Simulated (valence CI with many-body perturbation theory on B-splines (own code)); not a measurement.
**Which ion has this spectrum?**

A relativistic CI+MBPT calculation for an atom or ion with 34 electrons gives these levels (× 10³ cm⁻¹):

```tsv
J	Parity	E	g
2	even	0.00	1.33
0	even	105.97	
2	odd	1926.1	1.05
0	odd	1962.2	
1	odd	1972.5	1.09
3	odd	1975.7	1.08
4	odd	2606.3	1.25
2	odd	2659.9	1.23
3	odd	2778.0	1.21
1	odd	2826.2	1.06
1	even	3288.4	1.49
2	even	3337.7	1.15
2	even	3890.8	0.77
0	even	4002.8
```

The energies are calculated, and their last digits are not significant.

Which is it?
A. Cm62+
B. Cf64+
C. Es65+
D. Bk63+

D. Bk63+, ground level (4s^2 4p1/2^2 4p3/2^2) J=2.

The calculation behind this took 12 min of wall time on one thread of Intel Xeon at 2.3 GHz. The host was shared with other jobs, which can slow a run.
